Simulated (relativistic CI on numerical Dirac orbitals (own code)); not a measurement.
# Mt⁴⁴⁺: q coefficients and field-shift factors

These numbers are calculated, not measured: Dirac-Coulomb-Breit CI, orbitals from a KLI potential per configuration, derivatives by finite differences, unscaled Slater integrals, QED left out (own radial code, finite nucleus).

Configurations in the expansion (outside the closed core [Kr] 4d10 4f14): 5s2.5p3, 5s.5p4, 5s2.5p2.5d, 5p5, 5s2.5p.5d2, 5s2.5p2.5f, 5s.5p3.5d, 5s2.5p.5f2. Levels of other configurations are missing.

With x = (α/α₀)² − 1 an excitation energy changes as ω = ω₀ + qx; K = 2q/ω₀ is the relative enhancement. Terms are leading LS components, so labels can repeat. The field-shift factor is F = δν/δ⟨r²⟩ for the transition from the lowest level.

Lowest level 5s2.5p3 2P°_3/2.

```csv
Level,ω₀ (cm⁻¹),q (cm⁻¹),F (GHz/fm²)
5s2.5p2.5d 2D_3/2,1300577,76540,230
5s2.5p2.5d 2D_5/2,1658943,402600,264
5s2.5p3 4S°_3/2,1744970,3.022e+06,-4880
5s2.5p3 2D°_5/2,1780262,3.01e+06,-4870
5s2.5p3 2P°_1/2,1829434,3.016e+06,-4860
5s.5p4 4P_5/2,2623614,3.248e+06,-23500
5s.5p4 2S_1/2,2735679,3.248e+06,-23200
5s.5p4 2P_3/2,2746153,3.223e+06,-22500
5s2.5p2.5d 4F_5/2,3043332,3.098e+06,-4630
5s2.5p2.5d 4D_1/2,3048173,3.105e+06,-4670
5s2.5p2.5d 4F_3/2,3049568,3.105e+06,-4840
5s2.5p2.5d 2G_7/2,3081930,3.095e+06,-4600
5s2.5p2.5d 2D_5/2,3178246,3.062e+06,-4710
5s2.5p2.5d 2D_3/2,3187857,3.059e+06,-5470
5s2.5p2.5d 2P_1/2,3196744,3.064e+06,-5040
5s2.5p2.5f 2F°_5/2,3224385,429000,239
5s2.5p2.5f 2F°_7/2,3327338,499300,359
5s2.5p2.5d 4D_7/2,3340956,3.414e+06,-4530
5s2.5p2.5d 2G_9/2,3382314,3.4e+06,-4500
5s2.5p2.5d 2P_3/2,3396579,3.432e+06,-4790
5s2.5p2.5d 2F_5/2,3408454,3.424e+06,-4670
5s2.5p2.5d 4P_5/2,3487659,3.404e+06,-4840
5s2.5p2.5d 2F_7/2,3494176,3.411e+06,-4520
```

At this charge energies of transitions that change n are usually good to better than 1 %, and those within a shell (Δn = 0) to a few per cent.

**Question.** Which transition from the lowest level has the largest |K|?

**Answer.** 5s2.5p3 4S°_3/2 at 1744970 cm⁻¹, K = 3.46.
